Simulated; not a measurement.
Consider the hydrogenolysis of a Zn–As bond: `N[CH2][Zn][AsH2]` + H₂ → `N[CH2][ZnH]` + arsine.

Program: an electronic-structure code. Geometries: PBE0-D4/def2-TZVP. ΔE: electronic, gas phase. CCSD(T)/CBS adds triple-zeta CCSD(T) − MP2 to the extrapolated MP2 energy (def2 sets, frozen cores). This one scheme is used for every species. Functionals use def2-TZVPP. HSE06 is defined as in plane-wave codes. For As outer-core shells are correlated without core-valence functions, which leaves a few kJ/mol of doubt a bond. Scalar relativity is left out up to krypton. One conformer a species, not always the lowest.

`N[CH2][Zn][AsH2]`:

Cartesian coordinates in Å:
```
N -1.878 -0.843 -0.231
C -0.661 -0.444 -0.939
Zn 0.594 0.427 0.309
As 2.053 1.474 1.883
H -2.405 -0.035 0.074
H -2.495 -1.376 -0.834
H -0.144 -1.351 -1.273
H -0.829 0.163 -1.841
H 3.004 1.843 0.747
H 2.763 0.142 2.105
```

H₂:

Cartesian coordinates in Å:
```
H -0.081 0.358 -0.066
H 0.081 -0.358 0.066
```

`N[CH2][ZnH]`:

```xyz
8

N     0.166    1.232   -0.013
C     0.365   -0.179   -0.359
Zn   -1.067   -1.279    0.411
H     0.271    1.382    0.981
H     0.858    1.820   -0.465
H     1.365   -0.571   -0.120
H     0.256   -0.281   -1.445
H    -2.215   -2.124    1.010
```

`[AsH3]`:

Cartesian coordinates in Å:
```
As -0.405 0.322 -0.369
H 0.222 0.888 0.897
H -0.749 -0.988 0.323
H 0.932 -0.222 -0.851
```

(1) Is it downhill or uphill in electronic energy at CCSD(T)/CBS, and by how much? (Estimate.)

(2) What do these levels give: BLYP-D4, HSE06-D4, revPBE, MP2/def2-SVP, CCSD/def2-SVP, CCSD(T)/def2-TZVPP? (Best estimate.)

Largest T1 diagnostic among the species: 0.014.

Answers

(1) The program gave: Uphill: ΔE = +14.4 kcal/mol.

(2) The program gave: BLYP-D4 12.7, HSE06-D4 13.2, revPBE 12.5, MP2/def2-SVP 12.8, CCSD/def2-SVP 10.1, CCSD(T)/def2-TZVPP 11.5 kcal/mol.

The D4 term adds +1.3 kcal/mol with B3LYP and +0.7 kcal/mol with PBE0; it sums over pairs of atoms, weighted by their polarisabilities, and B3LYP, whose exchange is more repulsive, gets the larger term. In def2-TZVPP, CCSD(T) changes the Hartree–Fock value by +2.9 kcal/mol (the triples alone add +0.9 kcal/mol) and MP2 by +5.2 kcal/mol.

B3LYP here is the variant with VWN-RPA as its local correlation; programs differ in this.

Wall times of runs on species here (2 to 10 atoms): CCSD(T)/def2-SVP single point (2 runs), 0.1 to 0.25 s each on 2 threads; CCSD(T)/def2-TZVPP single point (2 runs), 0.1 to 0.95 s each on 2 threads; BLYP-D4/def2-TZVPP single point (4 runs), 0.1 to 2.7 s each on 2 to 4 threads; PBE0-D4/def2-TZVPP single point (4 runs), 0.05 to 4.9 s each on 2 to 4 threads; PBE0-D4/def2-TZVP relaxation (4 runs), 0.15 s to 2.4 min each on 2 to 4 threads; PBE0-D4/def2-TZVP vibrational analysis (4 runs), 0.15 s to 3.2 min each on 2 to 4 threads. They ran on Arm Neoverse V1 or Arm Neoverse V2 (where recorded). Some hosts were shared, so the times are rough. The program was a development build.
